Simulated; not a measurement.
Trend from Hf+ to Rn+: ionisation energy by Delta-SCF between NIST ground configurations, and size. Method: scalar-relativistic Kohn-Sham, PBE, spin-unpolarised, spherical densities, finite nucleus; Fermi nuclear charge, rms radius of each element as measured or else 0.836 A^(1/3) + 0.57 fm; computed with a radial shooting solver on a logarithmic mesh with Libxc functionals.

species,configuration,IE (eV),NIST (eV),kind,-e(HOMO) (eV),outermost,<r> outermost (bohr),r at 0.001 e/bohr^3 (bohr)
Hf+,[Xe] 4f14 5d1 6s2,15.651,14.61,theory,10.678 (5d),6s,3.12,4.58
Ta+,[Xe] 4f14 5d3 6s1,14.969,16.2,semi-emp.,10.488 (5d),6s,3.07,4.38
W+,[Xe] 4f14 5d4 6s1,15.675,16.4,semi-emp.,11.729 (5d),6s,2.96,4.31
Re+,[Xe] 4f14 5d5 6s1,16.317,16.6,semi-emp.,12.679 (6s),6s,2.87,4.24
Os+,[Xe] 4f14 5d6 6s1,16.909,17,semi-emp.,13.136 (6s),6s,2.78,4.17
Ir+,[Xe] 4f14 5d7 6s1,17.462,17.0,semi-emp.,13.561 (6s),6s,2.70,4.09
Pt+,[Xe] 4f14 5d9,19.967,18.6,exp.,14.304 (5d),5d,1.65,3.85
Au+,[Xe] 4f14 5d10,21.209,20.20,exp.,15.329 (5d),5d,1.58,3.78
Hg+,[Xe] 4f14 5d10 6s1,18.965,18.757,exp.,14.704 (6s),6s,2.51,3.90
Tl+,[Hg],20.769,20.428,exp.,16.300 (6s),6s,2.39,3.95
Pb+,[Hg] 6p1,13.447,15.032,exp.,9.859 (6p),6p,3.02,4.23
Bi+,[Hg] 6p2,15.250,16.703,exp.,11.442 (6p),6p,2.80,4.34
Po+,[Hg] 6p3,16.999,19,semi-emp.,12.973 (6p),6p,2.62,4.36
At+,[Hg] 6p4,18.706,17.88,semi-emp.,14.470 (6p),6p,2.48,4.33
Rn+,[Hg] 6p5,20.386,19.0,theory,15.949 (6p),6p,2.35,4.27

Reference values: NIST Atomic Spectra Database (exp. = measured, semi-emp. = semi-empirical, theory = theoretical value adopted there). Spin polarisation and multiplet splitting are left out, so open shells lie too high by an amount that depends on their filling. Spin-orbit splitting is averaged out at the scalar-relativistic level.

Beside tabulated values, note that spin-unpolarised runs miss the spin-polarisation part of the exchange energy of open shells, and scalar-relativistic runs lack spin-orbit coupling.

Timing: 30 timed runs behind this needed 0.18 to 0.22 s of wall time each (median 0.2 s), on one thread (processor not recorded).
